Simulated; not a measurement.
`FC[SiH]([SiH3])[SiH3]` → `C[SiH2][SiH2][SiH2]F`  (isomerisation)

Program: an electronic-structure code. Geometries: PBE0-D4/def2-TZVP. ΔE: electronic, gas phase. CCSD(T)/CBS is the MP2 limit (def2-TZVPP, def2-QZVPP) plus CCSD(T) − MP2 in def2-TZVPP, frozen cores. Functionals use def2-TZVPP. B3LYP here is the variant with VWN-RPA as its local correlation; programs differ in this. Each species was taken in one conformer, which may not be the lowest.

CCSD(T)/CBS gives -57.4 kcal/mol.

Q: Another level gave -57.7 kcal/mol. Which?
A. B3LYP/def2-TZVPP
B. SCS-MP2/def2-TZVPP
C. r2SCAN-D4/def2-TZVPP
D. PBE-D4/def2-TZVPP

A: B. SCS-MP2/def2-TZVPP -57.7, B3LYP -55.0, r2SCAN-D4 -56.0, PBE-D4 -52.7 kcal/mol.

Largest T1 diagnostic among the species: 0.013.

From PBE to PBE0 (25 % exact exchange), in def2-TZVPP and without D4, ΔE moves by −1.7 kcal/mol.

CCSD(T)/CBS has its own doubt, a few kJ/mol and more with outer-core shells, so smaller differences from it don't rank the levels.

Wall times of runs on species here (14 atoms): PBE0-D4/def2-TZVPP single point (2 runs), 1.8 to 2.1 s each; PBE0-D4/def2-TZVP relaxation (2 runs), 13 to 36 s each. They ran on one NVIDIA H100 GPU, with 2 threads of AMD EPYC 7R13. The hosts and some GPUs were shared, and the program was a development build.
